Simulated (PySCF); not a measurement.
Isomers of C5H10ClNSi2.

All values: PBE0/pcSseg-1 (PySCF) at GFN2-xTB geometries, gas phase, one conformer each.

Task: Rank by the lowest IAO charge on any atom, lowest value first.
A. `[Cl:1]/[C:2]1=[CH:3]/[SiH2:4]/[CH:5]=[CH:6]\[CH2:7][NH:8][SiH2:9]1` with C2–C3–Si4–C5 71°, C3–Si4–C5–C6 -68°, C5–C6–C7–N8 -6°, C6–C7–N8–Si9 97°
B. `[CH2:1]=[CH:2][C@@:3]([SiH3:4])([C:5]#[N:6])[C@@H:7]([SiH3:8])[Cl:9]` with C1–C2–C3–Si4 -98°, C2–C3–C7–Si8 -48°
C. `[CH:1]#[C:2][Si@@H:3]1[CH2:4][Si@H:5]([Cl:6])[CH2:7][N:8]1[CH3:9]` with C2–Si3–C4–Si5 -112°, Si3–C4–Si5–Cl6 117°, C4–Si5–C7–N8 -11°, Si5–C7–N8–C9 -178°
D. `[N:1]#[C:2][Si@@H:3]1[CH2:4][CH2:5][C@H:6]([Cl:7])[SiH2:8][CH2:9]1` with C2–Si3–C4–C5 -175°, Si3–C4–C5–C6 64°, C4–C5–C6–Cl7 58°, C5–C6–Si8–C9 52°
E. `[CH3:1][C@@H:2]1[SiH2:3][C@@H:4]([C:5]#[N:6])[Si@@H:7]1[CH2:8][Cl:9]` with C4–Si7–C8–Cl9 -41°, C1–C2–Si3–C4 -135°, C2–Si3–C4–C5 -106°, Si3–C4–Si7–C8 103°, C1–C2–Si7–C4 135°
F. `[CH2:1]=[C:2]([C:3]#[N:4])[SiH2:5][Si:6]([CH3:7])([CH3:8])[Cl:9]` with C1–C2–Si5–Si6 -110°, C2–Si5–Si6–C7 88°

Result: C (-0.855 e), D (-0.827 e), F (-0.713 e), E (-0.690 e), A (-0.667 e), B (-0.347 e).

Task: Rank by the highest IAO charge on any atom, highest value first.
A. `[CH3:1][C@@H:2]1[SiH2:3][C@@H:4]([C:5]#[N:6])[Si@@H:7]1[CH2:8][Cl:9]` with C4–Si7–C8–Cl9 -41°, C1–C2–Si3–C4 -135°, C2–Si3–C4–C5 -106°, Si3–C4–Si7–C8 103°, C1–C2–Si7–C4 135°
B. `[CH3:1][NH:2][Si@H:3]1[CH:4]=[CH:5][SiH2:6][CH:7]=[C:8]1[Cl:9]` with C1–N2–Si3–C4 62°, N2–Si3–C4–C5 129°, C4–C5–Si6–C7 -13°, C5–Si6–C7–C8 12°, N2–Si3–C8–C7 -133°
C. `[N:1]#[C:2][Si@@H:3]1[CH2:4][CH2:5][C@H:6]([Cl:7])[SiH2:8][CH2:9]1` with C2–Si3–C4–C5 -175°, Si3–C4–C5–C6 64°, C4–C5–C6–Cl7 58°, C5–C6–Si8–C9 52°
D. `[N:1]#[C:2][C@@H:3]1[C@@H:4]([Cl:5])[CH2:6][C@H:7]1[SiH2:8][SiH3:9]` with C6–C7–Si8–Si9 169°, C2–C3–C4–Cl5 109°, C3–C4–C6–C7 13°, C4–C6–C7–Si8 -132°, C2–C3–C7–C6 131°
E. `[CH2:1]=[CH:2][C@@:3]([SiH3:4])([C:5]#[N:6])[C@@H:7]([SiH3:8])[Cl:9]` with C1–C2–C3–Si4 -98°, C2–C3–C7–Si8 -48°
F. `[CH2:1]=[C:2]([C:3]#[N:4])[SiH2:5][Si:6]([CH3:7])([CH3:8])[Cl:9]` with C1–C2–Si5–Si6 -110°, C2–Si5–Si6–C7 88°

Result: B (+1.024 e), A (+0.924 e), C (+0.898 e), F (+0.818 e), E (+0.627 e), D (+0.438 e).

Task: Rank by HOMO–LUMO gap, highest first.
A. `[N:1]#[C:2][Si@@H:3]1[CH2:4][CH2:5][C@H:6]([Cl:7])[SiH2:8][CH2:9]1` with C2–Si3–C4–C5 -175°, Si3–C4–C5–C6 64°, C4–C5–C6–Cl7 58°, C5–C6–Si8–C9 52°
B. `[CH2:1]=[CH:2][SiH2:3][Si@H:4]([CH2:5][Cl:6])[CH2:7][C:8]#[N:9]` with C1–C2–Si3–Si4 -114°, C2–Si3–Si4–C5 -99°, Si3–Si4–C5–Cl6 55°, Si3–Si4–C7–C8 -58°
C. `[CH2:1]=[C:2]([C:3]#[N:4])[SiH2:5][Si:6]([CH3:7])([CH3:8])[Cl:9]` with C1–C2–Si5–Si6 -110°, C2–Si5–Si6–C7 88°
D. `[CH:1]#[C:2][Si@@H:3]1[CH2:4][Si@H:5]([Cl:6])[CH2:7][N:8]1[CH3:9]` with C2–Si3–C4–Si5 -112°, Si3–C4–Si5–Cl6 117°, C4–Si5–C7–N8 -11°, Si5–C7–N8–C9 -178°
E. `[CH3:1][C@@H:2]1[SiH2:3][C@@H:4]([C:5]#[N:6])[Si@@H:7]1[CH2:8][Cl:9]` with C4–Si7–C8–Cl9 -41°, C1–C2–Si3–C4 -135°, C2–Si3–C4–C5 -106°, Si3–C4–Si7–C8 103°, C1–C2–Si7–C4 135°
F. `[N:1]#[C:2][C@@H:3]1[C@H:4]([Cl:5])[CH2:6][C@@H:7]1[SiH2:8][SiH3:9]` with C6–C7–Si8–Si9 -168°, C2–C3–C4–Cl5 18°, C3–C4–C6–C7 -14°, C4–C6–C7–Si8 135°, C2–C3–C7–C6 102°

Result: F (7.96 eV), A (7.73 eV), E (7.39 eV), B (7.24 eV), D (6.37 eV), C (6.15 eV).

All values together:

| SMILES | μ (D) | HOMO (eV) | LUMO (eV) | lowest IAO charge (e) | highest IAO charge (e) | lowest Hirshfeld charge (e) | highest Hirshfeld charge (e) |
| --- | --- | --- | --- | --- | --- | --- | --- |
| Cl/C1=C/[SiH2]/C=C\CN[SiH2]1 | 2.61 | -7.18 | -1.11 | -0.667 (N) | +0.886 (Si) | -0.224 (N) | +0.356 (Si) |
| C[C@@H]1[SiH2][C@@H](C#N)[Si@@H]1CCl | 4.48 | -8.04 | -0.65 | -0.690 (C) | +0.924 (Si) | -0.262 (N) | +0.382 (Si) |
| N#C[C@@H]1[C@H](Cl)C[C@@H]1[SiH2][SiH3] | 4.74 | -8.34 | -0.38 | -0.366 (C) | +0.437 (Si) | -0.207 (N) | +0.242 (Si) |
| N#C[Si@@H]1CC[C@@H](Cl)[SiH2]C1 | 2.20 | -8.08 | -0.36 | -0.827 (C) | +0.897 (Si) | -0.245 (C) | +0.406 (Si) |
| N#C[C@@H]1[C@@H]([SiH2][SiH3])C[C@@H]1Cl | 4.98 | -8.47 | -0.67 | -0.362 (C) | +0.439 (Si) | -0.222 (N) | +0.250 (Si) |
| N#C[C@@H]1[C@@H](Cl)C[C@H]1[SiH2][SiH3] | 3.58 | -8.40 | -0.57 | -0.361 (C) | +0.438 (Si) | -0.222 (N) | +0.249 (Si) |
| C=C[SiH2][Si@H](CCl)CC#N | 2.93 | -7.95 | -0.70 | -0.571 (C) | +0.633 (Si) | -0.239 (N) | +0.286 (Si) |
| N#C[Si@@H]1CC[C@H](Cl)[SiH2]C1 | 4.52 | -8.16 | -0.43 | -0.827 (C) | +0.898 (Si) | -0.244 (C) | +0.403 (Si) |
| C=C(C#N)[SiH2][Si](C)(C)Cl | 4.21 | -8.02 | -1.87 | -0.713 (C) | +0.818 (Si) | -0.216 (N/C) | +0.324 (Si) |
| C=C[C@@]([SiH3])(C#N)[C@@H]([SiH3])Cl | 2.30 | -7.80 | -0.60 | -0.347 (C) | +0.627 (Si) | -0.216 (N) | +0.305 (Si) |
| CN[Si@H]1C=C[SiH2]C=C1Cl | 1.66 | -6.81 | -0.93 | -0.676 (N) | +1.024 (Si) | -0.247 (N) | +0.365 (Si) |
| C#C[Si@@H]1C[Si@H](Cl)CN1C | 1.37 | -6.55 | -0.18 | -0.855 (C) | +1.035 (Si) | -0.254 (C) | +0.400 (Si) |

Conformers: `[Cl:1]/[C:2]1=[CH:3]/[SiH2:4]/[CH:5]=[CH:6]\[CH2:7][NH:8][SiH2:9]1` with C2–C3–Si4–C5 71°, C3–Si4–C5–C6 -68°, C5–C6–C7–N8 -6°, C6–C7–N8–Si9 97°; `[CH3:1][C@@H:2]1[SiH2:3][C@@H:4]([C:5]#[N:6])[Si@@H:7]1[CH2:8][Cl:9]` with C4–Si7–C8–Cl9 -41°, C1–C2–Si3–C4 -135°, C2–Si3–C4–C5 -106°, Si3–C4–Si7–C8 103°, C1–C2–Si7–C4 135°; `[N:1]#[C:2][C@@H:3]1[C@H:4]([Cl:5])[CH2:6][C@@H:7]1[SiH2:8][SiH3:9]` with C6–C7–Si8–Si9 -168°, C2–C3–C4–Cl5 18°, C3–C4–C6–C7 -14°, C4–C6–C7–Si8 135°, C2–C3–C7–C6 102°; `[N:1]#[C:2][Si@@H:3]1[CH2:4][CH2:5][C@@H:6]([Cl:7])[SiH2:8][CH2:9]1` with C2–Si3–C4–C5 -64°, Si3–C4–C5–C6 -62°, C4–C5–C6–Cl7 -57°, C5–C6–Si8–C9 -54°; `[N:1]#[C:2][C@@H:3]1[C@@H:4]([SiH2:5][SiH3:6])[CH2:7][C@@H:8]1[Cl:9]` with C3–C4–Si5–Si6 175°, C2–C3–C4–Si5 141°, C3–C4–C7–C8 -14°, C4–C7–C8–Cl9 134°, C2–C3–C8–C7 100°; `[N:1]#[C:2][C@@H:3]1[C@@H:4]([Cl:5])[CH2:6][C@H:7]1[SiH2:8][SiH3:9]` with C6–C7–Si8–Si9 169°, C2–C3–C4–Cl5 109°, C3–C4–C6–C7 13°, C4–C6–C7–Si8 -132°, C2–C3–C7–C6 131°; `[CH2:1]=[CH:2][SiH2:3][Si@H:4]([CH2:5][Cl:6])[CH2:7][C:8]#[N:9]` with C1–C2–Si3–Si4 -114°, C2–Si3–Si4–C5 -99°, Si3–Si4–C5–Cl6 55°, Si3–Si4–C7–C8 -58°; `[N:1]#[C:2][Si@@H:3]1[CH2:4][CH2:5][C@H:6]([Cl:7])[SiH2:8][CH2:9]1` with C2–Si3–C4–C5 -175°, Si3–C4–C5–C6 64°, C4–C5–C6–Cl7 58°, C5–C6–Si8–C9 52°; `[CH2:1]=[C:2]([C:3]#[N:4])[SiH2:5][Si:6]([CH3:7])([CH3:8])[Cl:9]` with C1–C2–Si5–Si6 -110°, C2–Si5–Si6–C7 88°; `[CH2:1]=[CH:2][C@@:3]([SiH3:4])([C:5]#[N:6])[C@@H:7]([SiH3:8])[Cl:9]` with C1–C2–C3–Si4 -98°, C2–C3–C7–Si8 -48°; `[CH3:1][NH:2][Si@H:3]1[CH:4]=[CH:5][SiH2:6][CH:7]=[C:8]1[Cl:9]` with C1–N2–Si3–C4 62°, N2–Si3–C4–C5 129°, C4–C5–Si6–C7 -13°, C5–Si6–C7–C8 12°, N2–Si3–C8–C7 -133°; `[CH:1]#[C:2][Si@@H:3]1[CH2:4][Si@H:5]([Cl:6])[CH2:7][N:8]1[CH3:9]` with C2–Si3–C4–Si5 -112°, Si3–C4–Si5–Cl6 117°, C4–Si5–C7–N8 -11°, Si5–C7–N8–C9 -178°.

Cost: 12 timed runs behind this (PBE0/pcSseg-1 NMR shielding; inputs of 19 atoms) needed 55 s to 1.9 min of wall time each (median 91 s), on one thread of Arm Neoverse N1 or Arm Neoverse V1. The hosts were shared with other jobs, which can slow a run.
